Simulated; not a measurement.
Saddle point of CH₁₀FNSi, closed shell (CH₆Si ([CH3][SiH3]) + NH₃ + HF → CH₇NSi ([CH3][SiH2][NH2]) + HF + H₂; bonds formed: Si1–N7, H2–H8, H6–F9; bonds broken: Si1–H2, H6–N7, H8–F9), PBE0-D4/def2-TZVP structure:

```
14
angstrom
Si -0.6658 -0.2836 -0.5700
H 0.8601 -1.2400 -0.0205
H -1.0224 -1.6338 -1.0719
H -1.9889 0.4400 -0.7506
C 0.5425 0.8372 -1.4409
H 0.2037 0.0181 1.6897
N -0.7928 -0.0950 1.3135
H 1.3472 -0.7960 0.7036
F 1.6836 -0.1767 1.6537
H 0.0354 1.5088 -2.1358
H 1.2957 0.2490 -1.9681
H 1.0744 1.4363 -0.6964
H -1.3990 0.6783 1.5680
H -1.1739 -0.9424 1.7255
```

Energies are electronic, without zero-point energy. Barriers and step energies count from the start structure reached by relaxing down the imaginary mode; all methods use the PBE0-D4 structures, on which another method's saddle can fall below an end. Computed with an electronic-structure code (basis: def2-TZVPP, with def2-QZVPP for the basis limit); correlated methods freeze the cores. B3LYP uses VWN-RPA correlation. Extrapolation: Hartree–Fock as exp(−7.88 √X), correlation as X^−2.97.

| method | barrier (eV) | step energy (eV) |
| --- | --- | --- |
| SPW92 | ? | -0.039 |
| PBE-D4 | 1.202 | -0.061 |
| BLYP-D4 | 1.345 | -0.111 |
| r2SCAN-D4 | 1.285 | -0.113 |
| B97M-V | 1.403 | -0.047 |
| PBE0-D4 | ? | -0.054 |
| B3LYP-D4 | 1.481 | -0.091 |
| r2SCAN0-D4 | 1.426 | -0.095 |
| BHLYP-D4 | 1.682 | -0.078 |
| CAM-B3LYP-D4 | ? | -0.079 |
| wB97X-V | 1.533 | -0.085 |
| wB97M-V | 1.497 | -0.106 |
| B2PLYP | 1.592 | -0.082 |
| PBE-QIDH | 1.516 | -0.085 |
| RPA on PBE | 1.629 | -0.080 |
| HF | 2.310 | -0.009 |
| MP2 | 1.549 | -0.158 |
| CCSD | 1.735 | -0.068 |
| CCSD(T) | 1.620 | -0.090 |

Fill in the withheld barriers. (An estimate is asked for; the value comes from the calculation.)

Computed: SPW92 0.797; CAM-B3LYP-D4 1.508; PBE0-D4 1.378 eV. Each is the energy of the saddle less that of the start structure, by the same method.

For comparison, the barrier by CCSD(T) at an estimated basis limit (MP2 extrapolated from triple and quadruple zeta, plus CCSD(T) − MP2 in triple zeta) is 1.582 eV.

The T1 diagnostic stays at or below 0.012.

Labels in which every atom is bracketed show which atoms are joined, not bond orders.

For scale, one of the runs: CCSD(T)/def2-TZVPP, 275 basis functions, launched by `dft run in.yaml --threads 8 --pin off --events-out ev --progress --plain --max-ram 19148MiB`. The run took 120 s on 8 CPU threads of an Arm Neoverse V2 (shared host), with 7.7 GiB of host memory at its peak.
